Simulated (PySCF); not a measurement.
B(Cl)(Br)(Et) (C2H5BBrCl), SMILES C(C)B(Cl)Br. Atoms are numbered in the order given.

```xyz
10

B      0.0448    -0.1585    -0.3156
Cl     0.5001     0.9810    -1.5748
Br    -0.2372     0.5266     1.4669
C     -0.1343    -1.6878    -0.5914
C      0.0908    -2.1824    -2.0224
H     -1.1479    -1.9554    -0.2349
H      0.5337    -2.2136     0.1183
H      1.1124    -1.9596    -2.3675
H     -0.6007    -1.6963    -2.7280
H     -0.0605    -3.2702    -2.0985
```
Charge 0, spin multiplicity 1.

The structure is a stationary point at B3LYP-D3(BJ)/def2-SVP. The values are those of a single conformer.

Vertical ionisation energy (IE) and electron affinity (EA) in eV. Rows of orbital energies are one-electron estimates. Where ΔSCF, EOM or ADC give a negative EA the extra electron is unbound and the value depends on the basis.

```
level                                              IE    EA
-----------------------------------------------  ----  ----
−ε(HOMO), −ε(LUMO), CAM-B3LYP/def2-TZVP (PySCF)  9.69  0.23
−ε(HOMO), −ε(LUMO), PBE/def2-TZVP (PySCF)           ?     ?
```

Problem. Complete the blanks. (The exact figures need the calculation; the answer reports its results.)

Solution. 
- −ε(HOMO), −ε(LUMO), PBE/def2-TZVP (PySCF), IE: 7.04
- −ε(HOMO), −ε(LUMO), PBE/def2-TZVP (PySCF), EA: 2.31
